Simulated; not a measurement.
Reaction (redistribution): `[NH2][Al]([Cl])[Br]` + `[SiH3][GeH]1[CH2][O]1` → `[NH2][AlH][Br]` + `Cl[SiH2][GeH]1[CH2][O]1`

Gas-phase electronic energies from the program, PBE0-D4/def2-TZVP geometries. CBS: MP2 limit from def2 TZ/QZ plus the TZ coupled-cluster correction, frozen cores. Functionals use def2-TZVPP. B3LYP here is the variant with VWN-RPA as its local correlation; programs differ in this. For Br, Ge outer-core shells are correlated without core-valence functions, which leaves a few kJ/mol of doubt a bond. Scalar relativity is left out up to krypton. One conformer a species, not always the lowest.

```
             level  ΔE (kJ/mol)  difference from CCSD(T)/CBS
            PBE-D4         67.0                         -5.7
         r2SCAN-D4         73.3                          0.6
          B3LYP-D4         70.3                         -2.4
           ωB97X-V         70.7                         -2.0
            B2PLYP         72.8                          0.1
               PBE         68.0                         -4.7
             B3LYP         71.9                         -0.8
     HF/def2-TZVPP         77.6                          4.9
    MP2/def2-TZVPP         73.6                          0.9
SCS-MP2/def2-TZVPP         73.0                          0.3
   CCSD/def2-TZVPP         75.3                          2.6
     HF/def2-QZVPP         77.2                          4.5
    MP2/def2-QZVPP         72.6                         -0.1
SCS-MP2/def2-QZVPP         72.3                         -0.4
      HF/CBS(def2)         77.2                          4.5
     MP2/CBS(def2)         72.0                         -0.7
       CCSD(T)/CBS         72.7                            0
```

Largest T1 diagnostic among the species: 0.015.

From PBE to PBE0 (25 % exact exchange), in def2-TZVPP and without D4, ΔE moves by +3.2 kJ/mol. In def2-TZVPP, CCSD(T) changes the Hartree–Fock value by −3.4 kJ/mol (the triples alone add −1.1 kJ/mol) and MP2 changes it by −4.1 kJ/mol.

CCSD(T)/CBS has its own doubt, a few kJ/mol and more with outer-core shells, so smaller differences from it don't rank the levels.

Wall-clock times of runs on species here (6 to 10 atoms): PBE-D4/def2-TZVPP single point (4 runs), 2 to 2.6 s each on 2 to 4 threads; B3LYP-D4/def2-TZVPP single point (4 runs), 3.8 to 5.5 s each on 2 to 4 threads; r2SCAN-D4/def2-TZVPP single point (4 runs), 3.8 to 5.5 s each on 2 to 4 threads; MP2/def2-QZVPP single point (4 runs), 16 to 24 s each on 2 to 4 threads; PBE0-D4/def2-TZVP relaxation (4 runs), 21 to 65 s each on 2 to 4 threads; PBE0-D4/def2-TZVP vibrational analysis (2 runs), 80 s to 1.7 min each on 2 threads. The processor was Arm Neoverse V2 (where recorded). Some hosts were shared, so the times are rough. The program was a development build.
